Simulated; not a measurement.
The numbers below are computed, except where a source is named.
All-electron atom: Am+ in [Rn] 5f6 7s2 (not the ground configuration). Code: a radial shooting solver on a logarithmic mesh with Libxc functionals. Model: Dirac Kohn-Sham, PBE, spin-unpolarised, spherical densities, finite nucleus; open shells are shared between the two j in proportion to 2j + 1; Fermi nuclear charge, rms radius 5.9048 fm.

Normalised radial functions P(r) = r R(r) (large component), r in bohr:

r,6s1/2,6p1/2,5f7/2
0.0007287,0.0614,0.0099,0.0000
0.0009955,0.0746,0.0130,0.0000
0.001371,0.0898,0.0174,0.0000
0.001873,0.1056,0.0233,0.0000
0.002579,0.1212,0.0318,0.0000
0.003524,0.1334,0.0433,0.0000
0.004852,0.1381,0.0597,0.0000
0.006629,0.1289,0.0814,0.0000
0.009129,0.0974,0.1099,0.0001
0.01247,0.0389,0.1420,0.0003
0.01718,-0.0487,0.1722,0.0009
0.02346,-0.1430,0.1836,0.0028
0.03231,-0.2036,0.1511,0.0083
0.04415,-0.1655,0.0530,0.0220
0.06079,0.0066,-0.1071,0.0555
0.08305,0.2228,-0.2393,0.1227
0.1144,0.2688,-0.2013,0.2398
0.1563,-0.0107,0.0650,0.3831
0.2152,-0.3686,0.3380,0.4763
0.294,-0.2506,0.2141,0.3845
0.4048,0.3430,-0.2896,0.0283
0.5575,0.5438,-0.5069,-0.4789
0.7616,-0.1105,-0.0096,-0.8572
1.049,-0.8968,0.7277,-0.9321
1.433,-0.9799,0.9592,-0.7500
1.973,-0.5429,0.6567,-0.4717
2.696,-0.1697,0.2706,-0.2417
3.713,-0.0264,0.0624,-0.0963
5.072,-0.0019,0.0075,-0.0285
6.985,0.0000,0.0003,-0.0051
9.542,0.0000,0.0000,-0.0005

6s1/2: eigenvalue -61.315 eV, 5 radial nodes at r = 0.0145, 0.0602, 0.155, 0.340, 0.733 bohr, <r> = 1.38 bohr, 90 % of the charge inside 1.95 bohr. 6p1/2: eigenvalue -41.456 eV, 4 radial nodes at r = 0.0495, 0.147, 0.340, 0.765 bohr, <r> = 1.53 bohr, 90 % of the charge inside 2.20 bohr. 5f7/2: eigenvalue -12.971 eV, 1 radial node at r = 0.413 bohr, <r> = 1.29 bohr, 90 % of the charge inside 2.08 bohr.

Cost: the calculation behind this took 0.24 s on one thread (processor not recorded).
